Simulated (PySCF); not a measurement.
**Small edits and their spectra**

Starting compound: `O=C1OCC=C1[SiH2]F`, C$_{4}$H$_{5}$FO$_{2}$Si.

1H NMR (500 MHz, computed): δ 7.95 (m, 1H), 5.54 (m, 2H), 5.09 (m, 2H). 13C{1H} NMR (computed): δ 178.9 (C), 171.8 (CH), 139.2 (C), 77.5 (CH2).

How the numbers were obtained: GIAO PBE0/pcSseg-1 shieldings, coordinates at the GFN2-xTB level, in PySCF 2.14 (one averaged value for each set of equivalent atoms, non-relativistic Hamiltonian, one computed conformer, isolated molecule).

References, each an isolated molecule treated in the same way: TMS for 1H, 13C. Splittings of carbon signals by F and P are missing where no couplings were computed. Where no couplings were computed, multiplicities follow the n + 1 count of equivalent neighbours, and m marks all less simple cases (inequivalent or close neighbours, rings, F or P nearby). Shifts are as computed. Against solution values, carbons near 30 ppm lie about +3 ppm off and those near 130 ppm about +5 ppm. Of 1211 compounds with measured shifts, 218 miss one by over three times the rms of a fit or turn the order of signals round; such compounds aren't used in these exercises.

(1) What are the spectra after this edit: H on Si replaced by F, giving `O=C1OCC=C1[SiH](F)F`?

(2) What are the spectra after this edit: terminal F group replaced by H, giving `O=C1OCC=C1[SiH3]`?

(3) What are the spectra after this edit: O inserted into a C-C bond, giving `O=C1OCOC=C1[SiH2]F`?

## Answers

(1) 1H NMR (500 MHz, computed): δ 8.09 (m, 1H), 5.24 (m, 1H), 5.12 (m, 2H). 13C{1H} NMR (computed): δ 178.3 (C), 173.8 (CH), 136.3 (C), 76.9 (CH2).

(2) 1H NMR (500 MHz, computed): δ 7.81 (t, 1H), 5.00 (m, 2H), 4.27 (s, 3H). 13C{1H} NMR (computed): δ 180.1 (C), 170.1 (CH), 137.3 (C), 76.5 (CH2).

(3) 1H NMR (500 MHz, computed): δ 7.36 (m, 1H), 5.93 (s, 2H), 5.46 (m, 2H). 13C{1H} NMR (computed): δ 172.5 (CH), 166.1 (C), 107.8 (C), 93.4 (CH2).

Cost: 4 timed runs behind this (PBE0/pcSseg-1 NMR shielding; inputs of 13 to 14 atoms) took 29 to 53 s of wall time each, on one thread of Arm Neoverse N1 or Arm Neoverse V1. The hosts were shared with other jobs.
